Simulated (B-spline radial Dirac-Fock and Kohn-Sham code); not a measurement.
**Form factor and incoherent scattering function of Cm⁸⁺**

System: Cm⁸⁺, [Xe] 4f14 5d10 5f5 6s2 6p3.

Level of theory: Dirac-Fock orbitals of the configuration average with a finite nucleus; a B-spline atomic structure program. f₀ is the Fourier transform of the spherical electron density, S the Waller-Hartree incoherent function, and s = sin θ/λ.

```tsv
s (Å⁻¹)	f₀	S
0	88.000	0.000
0.05	87.402	0.598
0.1	85.674	2.242
0.15	83.005	4.562
0.2	79.657	7.157
0.25	75.913	9.743
0.3	72.027	12.186
0.35	68.194	14.463
0.4	64.542	16.599
0.45	61.136	18.625
0.5	57.999	20.571
0.6	52.486	24.287
0.7	47.834	27.797
0.8	43.859	31.093
0.9	40.421	34.176
1	37.409	37.050
1.1	34.732	39.696
1.2	32.315	42.093
1.4	28.065	46.166
1.6	24.441	49.510
1.8	21.408	52.425
2	18.967	55.079
2.5	15.048	60.935
3	12.879	65.734
3.5	11.172	69.414
4	9.556	72.175
5	6.947	76.049
6	5.478	78.728
```

f₀ starts at the number of electrons, 88, and has fallen to half at s ≈ 0.80 Å⁻¹. The sum of ⟨r²⟩ over the electrons is 32.80 bohr².

Values without a named source are computed, but for edge energies of neutral atoms, which are taken from tables.
